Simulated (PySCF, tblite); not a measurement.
Isomers of C6H12F2OSi, one GFN2-xTB conformer each. Single-point energies are computed at PBE0/pcSseg-1 (PySCF, gas phase, no added dispersion term), electronic only.

Question: Rank them by PBE0/pcSseg-1 energy, lowest first (kJ/mol).
A. `[CH3:1][C@@H:2]1[CH2:3][SiH2:4][C@@H:5]([O:6][CH:7]([F:8])[F:9])[CH2:10]1` with Si4–C5–O6–C7 -176°, C5–O6–C7–F8 -95°, C1–C2–C3–Si4 -161°, C2–C3–Si4–C5 13°, C3–Si4–C5–O6 -104°, Si4–C5–C10–C2 -39°
B. `[F:1][CH2:2][C@@H:3]1[CH2:4][C@H:5]([F:6])[O:7][CH2:8][CH2:9][SiH2:10]1` with F1–C2–C3–C4 70°, C2–C3–C4–C5 -172°, C3–C4–C5–F6 -171°, C4–C5–O7–C8 -127°, C5–O7–C8–C9 76°
C. `[CH3:1][C@@H:2]1[CH2:3][SiH2:4][C@H:5]([O:6][CH:7]([F:8])[F:9])[CH2:10]1` with Si4–C5–O6–C7 81°, C5–O6–C7–F8 -69°, C1–C2–C3–Si4 -161°, C2–C3–Si4–C5 13°, C3–Si4–C5–O6 131°, Si4–C5–C10–C2 -38°
D. `[OH:1][C@@H:2]1[CH2:3][C@H:4]([CH2:5][F:6])[SiH2:7][C@@H:8]1[CH2:9][F:10]` with H–O1–C2–C3 -58°, C3–C4–C5–F6 62°, Si7–C8–C9–F10 59°, O1–C2–C3–C4 -65°, C2–C3–C4–C5 97°, C3–C4–Si7–C8 -3°, C4–Si7–C8–C9 151°
E. `[CH3:1][O:2][C:3]1([CH2:4][CH:5]([F:6])[F:7])[CH2:8][SiH2:9][CH2:10]1` with C1–O2–C3–C4 -63°, O2–C3–C4–C5 -53°, C3–C4–C5–F6 147°, O2–C3–C8–Si9 128°, C3–C8–Si9–C10 -11°, C8–Si9–C10–C3 11°, O2–C3–C10–Si9 -133°

Answer: A (0.0), C (1.2), B (27.6), D (34.8), E (94.5).

As drawn, the highest has a four-membered ring, which the lowest lacks. Neighbours about 10 kJ/mol apart or less (C[C@@H]1C[SiH2][C@@H](OC(F)F)C1 and C[C@@H]1C[SiH2][C@H](OC(F)F)C1; FC[C@@H]1C[C@H](F)OCC[SiH2]1 and O[C@@H]1C[C@H](CF)[SiH2][C@@H]1CF) can change places with a better method, another conformer or zero-point energy. C[C@@H]1C[SiH2][C@@H](OC(F)F)C1 and C[C@@H]1C[SiH2][C@H](OC(F)F)C1 are stereoisomers, 1.2 kJ/mol apart in the conformers taken. GFN2-xTB itself gives, in the same order: 0.0, 4.4, 16.0, 31.8, 83.4. Both levels put the same isomer lowest; measured from each level's own lowest isomer, the values differ by up to 11.6 kJ/mol (FC[C@@H]1C[C@H](F)OCC[SiH2]1: 16.0 against 27.6).

Question: Which frontier levels, dipoles and rotational constants go with these structures?

Answer: 
```csv
SMILES,"HOMO (eV, PBE0/pcSseg-1)",LUMO (eV),dipole (D),"A, B, C (MHz)"
C[C@@H]1C[SiH2][C@@H](OC(F)F)C1,-8.33,0.60,3.18,"1691, 741.1, 566.8"
C[C@@H]1C[SiH2][C@H](OC(F)F)C1,-7.75,0.74,3.31,"2448, 595.9, 502.1"
FC[C@@H]1C[C@H](F)OCC[SiH2]1,-8.43,1.01,3.34,"1510, 911.7, 640.6"
O[C@@H]1C[C@H](CF)[SiH2][C@@H]1CF,-8.12,0.70,1.85,"2289, 655.8, 584.9"
COC1(CC(F)F)C[SiH2]C1,-7.53,0.28,2.70,"1550, 790.4, 608.3"
```

Question: What happens when harmonic zero-point energies from GFN2-xTB frequencies are added?

Answer: 
```tsv
SMILES	ZPE (kJ/mol)	electronic (kJ/mol)	with ZPE (kJ/mol)
C[C@@H]1C[SiH2][C@@H](OC(F)F)C1	446.9	0.0	0.0
C[C@@H]1C[SiH2][C@H](OC(F)F)C1	447.0	1.2	1.3
FC[C@@H]1C[C@H](F)OCC[SiH2]1	449.4	27.6	30.0
O[C@@H]1C[C@H](CF)[SiH2][C@@H]1CF	447.9	34.8	35.8
COC1(CC(F)F)C[SiH2]C1	441.8	94.5	89.4
```

The zero-point energies span 7.6 kJ/mol. The order is unchanged.

Question: As an exercise, what shares would exp(−E/RT) give at 2000 K from these electronic energies alone (no entropy, no degeneracies)?

Answer: RT = 16.629 kJ/mol: C[C@@H]1C[SiH2][C@@H](OC(F)F)C1 44.5 %, C[C@@H]1C[SiH2][C@H](OC(F)F)C1 41.4 %, FC[C@@H]1C[C@H](F)OCC[SiH2]1 8.5 %, O[C@@H]1C[C@H](CF)[SiH2][C@@H]1CF 5.5 %, COC1(CC(F)F)C[SiH2]C1 0.2 %.

Wall time of the runs with 22 atoms in the input: PBE0/pcSseg-1 NMR shielding in PySCF (5 runs), 2.2 to 5.2 min each. They ran on one thread of Intel Xeon at 2.5 GHz. Each time covers all that its run computed. The hosts were shared with other jobs, which can slow a run.
